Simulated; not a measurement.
Initial-state core-level shifts of the mendelevium ion Md+ when its valence configuration changes from [Rn] 5f13 7s1. Method: scalar-relativistic Kohn-Sham, PBEsol, spin-polarised, spherical densities, finite nucleus; open shells are filled with parallel spins first (spin-orbit coupling, left out, can overturn this in heavy ions); Fermi nuclear charge, rms radius 5.89 fm (estimated from 0.836 A^(1/3) + 0.57 fm); computed with a radial shooting solver on a logarithmic mesh with Libxc functionals. Shifts are changes of the shell-averaged eigenvalues in eV (positive: less bound); the change of the density at the nucleus, which sets a Mossbauer isomer shift, is in e/bohr^3, on a base of 1.494e+07.

[
 {"valence": "5f13 6d1", "1s": "+0.779", "3s": "+0.811", "3p": "+0.811", "5p": "+0.834", "density at nucleus": "-356"},
 {"valence": "5f12.5 7s1 7p0.5", "1s": "-4.225", "3s": "-4.487", "3p": "-4.488", "5p": "-4.410", "density at nucleus": "+117"},
 {"valence": "5f12 7s1 7p1", "1s": "-8.590", "3s": "-9.147", "3p": "-9.148", "5p": "-8.951", "density at nucleus": "+249"},
 {"valence": "5f12.5 6d0.5 7s1", "1s": "-2.776", "3s": "-3.034", "3p": "-3.036", "5p": "-2.941", "density at nucleus": "+108"},
 {"valence": "5f13 7p1", "1s": "-1.855", "3s": "-1.822", "3p": "-1.822", "5p": "-1.836", "density at nucleus": "-364"},
 {"valence": "5f12 6d1 7p1", "1s": "-7.350", "3s": "-7.870", "3p": "-7.872", "5p": "-7.658", "density at nucleus": "-190"},
 {"valence": "5f12 6d1 7s1", "1s": "-5.569", "3s": "-6.113", "3p": "-6.116", "5p": "-5.894", "density at nucleus": "+222"},
 {"valence": "5f14", "1s": "+5.906", "3s": "+6.358", "3p": "+6.360", "5p": "+6.287", "density at nucleus": "-490"},
 {"valence": "5f12 7s1.5 7p0.5", "1s": "-7.796", "3s": "-8.362", "3p": "-8.363", "5p": "-8.163", "density at nucleus": "+456"}
]

Timing: 10 timed runs behind this took 0.33 to 0.36 s of wall time each (median 0.35 s), on one thread (processor not recorded).
